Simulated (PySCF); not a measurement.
Someone meant to run BLYP/def2-SVP run with PySCF on Cl₃Pb (SMILES [Cl][Pb-]([Cl])[Cl]), charge -1, singlet, at a GFN2-xTB geometry (such geometries of metal compounds can be far from the true shape) (core potentials on Pb).

PySCF was given this input:
```python
from pyscf import gto, scf, dft

mol = gto.M(
    atom='''
Pb
Cl 1 2.580818
Cl 1 2.580818 2 102.970491
Cl 1 2.580818 2 102.970491 3 106.822409
''',
    basis='def2-svp',
    ecp={'Pb': 'def2-svp'},
    charge=-1,
    spin=0,
    verbose=4,
)

mf = dft.RKS(mol)
mf.xc = 'blyp'
mf.max_cycle = 2
mf.kernel()
```

What the program printed (banner, timings and long lists left out):

```
number of shells = 34
number of NR pGTOs = 169
number of NR cGTOs = 80
basis = def2-svp
ecp = {'Pb': 'def2-svp'}

******** <class 'pyscf.dft.rks.RKS'> ********
method = RKS
initial guess = minao
damping factor = 0
level_shift factor = 0
DIIS = <class 'pyscf.scf.diis.CDIIS'>
diis_start_cycle = 1
diis_space = 8
diis_damp = 0
SCF conv_tol = 1e-09
SCF conv_tol_grad = None
SCF max_cycles = 2
direct_scf = True
direct_scf_tol = 1e-13
XC library pyscf.dft.libxc version 7.1.2
    S. Lehtola, C. Steigemann, M. J. T. Oliveira, and M. A. L. Marques,  SoftwareX 7, 1–5 (2018)
XC functionals = blyp
    A. D. Becke,  Phys. Rev. A 38, 3098 (1988)
    C. Lee, W. Yang, and R. G. Parr,  Phys. Rev. B 37, 785 (1988)
    B. Miehlich, A. Savin, H. Stoll, and H. Preuss,  Chem. Phys. Lett. 157, 200 (1989)
radial grids:
    Treutler-Ahlrichs [JCP 102, 346 (1995); DOI:10.1063/1.469408] (M4) radial grids

becke partition: Becke, JCP 88, 2547 (1988); DOI:10.1063/1.454033
pruning grids: <function nwchem_prune>
grids dens level: 3
symmetrized grids: False
atomic radii adjust function: <function treutler_atomic_radii_adjust>
small_rho_cutoff = 0
Set gradient conv threshold to 3.16228e-05
Initial guess from minao.
tot grids = 79872
init E= -1549.36551036607
  HOMO = -0.609627975446443  LUMO = -0.555649029546291  gap/eV = 1.46884
cycle= 1 E= -1571.12094274485  delta_E= -21.8  |g|= 2.57  |ddm|= 13.6
  HOMO = 0.375662387293093  LUMO = 0.388077232174135  gap/eV = 0.33783
cycle= 2 E= -1558.88221976115  delta_E= 12.2  |g|=  7.7  |ddm|= 11.4
SCF not converged.
SCF energy = -1558.88221976115
```

Task: Find the mistake and give the fix.

Result: max_cycle is too small for the SCF. The run doesn't converge: `SCF not converged.`. Mend: leave the default of 50.
```diff
 mf.xc = 'blyp'
-mf.max_cycle = 2
 mf.kernel()
```
The mended run converges to -1573.23798 Eh.
